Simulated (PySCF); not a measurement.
Compound: C₄H₁₂OSi₂.
Bonds: Si1–O2, O2–Si3, Si3–C4, C4–C5, C5–C6, C6–C7, Si3–C7. Hydrogens: H8, H9, H10 on Si1; H11 on Si3; H12, H13 on C4; H14, H15 on C5; H16, H17 on C6; H18, H19 on C7.

Computed, not measured: PBE0-D3(BJ)/def2-SVP geometry optimisation, gas phase (PySCF 2.14.0).

Q: List the bond lengths, angles and torsions at this level.

A: 
```json
{"bond": "Si1–O2", "length (bohr)": "3.124", "order": "single"}
{"bond": "O2–Si3", "length (bohr)": "3.152", "order": "single"}
{"bond": "Si3–C4, Si3–C7", "length (bohr)": "3.566", "order": "single"}
{"bond": "C4–C5, C6–C7", "length (bohr)": "2.906", "order": "single"}
{"bond": "C5–C6", "length (bohr)": "2.898", "order": "single"}
{"bond": "Si1–H8, Si1–H9, Si1–H10", "length (bohr)": "2.823", "order": "single"}
{"bond": "Si3–H11", "length (bohr)": "2.829", "order": "single"}
{"bond": "C4–H12, C7–H19", "length (bohr)": "2.083", "order": "single"}
{"bond": "C4–H13, C7–H18", "length (bohr)": "2.083", "order": "single"}
{"bond": "C5–H14, C6–H17", "length (bohr)": "2.085", "order": "single"}
{"bond": "C5–H15, C6–H16", "length (bohr)": "2.085", "order": "single"}
```

Bonds in one row agree within 0.02 bohr and their mean is given. Orders are formal, as drawn. A selection of angles:
```json
{"angle": "O2–Si1–H8", "degrees": "108.8"}
{"angle": "O2–Si1–H10", "degrees": "110.5"}
{"angle": "H8–Si1–H9", "degrees": "109.1"}
{"angle": "Si1–O2–Si3", "degrees": "145.2"}
{"angle": "O2–Si3–C4", "degrees": "110.6"}
{"angle": "O2–Si3–C7", "degrees": "113.3"}
{"angle": "O2–Si3–H11", "degrees": "107.6"}
{"angle": "C4–Si3–C7", "degrees": "95.9"}
{"angle": "C4–Si3–H11", "degrees": "115.5"}
{"angle": "C7–Si3–H11", "degrees": "113.7"}
{"angle": "Si3–C4–C5", "degrees": "103.7"}
{"angle": "Si3–C4–H12", "degrees": "115.3"}
{"angle": "Si3–C4–H13", "degrees": "107.1"}
{"angle": "C5–C4–H12", "degrees": "113.1"}
{"angle": "C5–C4–H13", "degrees": "110.6"}
{"angle": "H12–C4–H13", "degrees": "107.0"}
{"angle": "C4–C5–C6", "degrees": "108.8"}
{"angle": "C4–C5–H14", "degrees": "112.0"}
{"angle": "C4–C5–H15", "degrees": "109.5"}
{"angle": "C6–C5–H14", "degrees": "111.4"}
{"angle": "C6–C5–H15", "degrees": "108.8"}
{"angle": "H14–C5–H15", "degrees": "106.3"}
{"angle": "C5–C6–H16", "degrees": "111.4"}
{"angle": "C5–C6–H17", "degrees": "108.9"}
{"angle": "C7–C6–H16", "degrees": "112.2"}
{"angle": "C7–C6–H17", "degrees": "109.4"}
{"angle": "C6–C7–H18", "degrees": "113.3"}
{"angle": "C6–C7–H19", "degrees": "110.2"}
{"angle": "Si3–C7–H18", "degrees": "114.5"}
{"angle": "Si3–C7–H19", "degrees": "108.8"}
```

Torsions: Si1–O2–Si3–C4 -170° (antiperiplanar); O2–Si3–C4–C5 -128° (anticlinal); Si3–C4–C5–C6 35° (synclinal); C4–C5–C6–C7 -50° (synclinal); C5–C6–C7–Si3 38° (synclinal); O2–Si3–C7–C6 100° (anticlinal). The mirror-image conformer, all signs reversed, is as good.

The 5-membered ring Si3–C4–C5–C6–C7 has internal angles of 95.9° to 108.8°; it is puckered, 0.19 Å rms from its mean plane, widest ring torsion 50°. Si1 (oxygen-bound silicon) is tetrahedral (angles from 108.7° to 110.5°). Si3 (oxygen-bound silicon) has angles from 95.9° to 115.5°.

Point group: C1 (no symmetry element, even within 0.4 Å). Whether it is a minimum is left open (no frequencies). One conformer, not necessarily the lowest.

Cost: the PBE0-D3(BJ)/def2-SVP geometry optimisation behind this (19 atoms in its input) took 7.2 min on one thread of Arm Neoverse N1, with a peak memory of 0.69 GiB. The host was shared with other jobs.
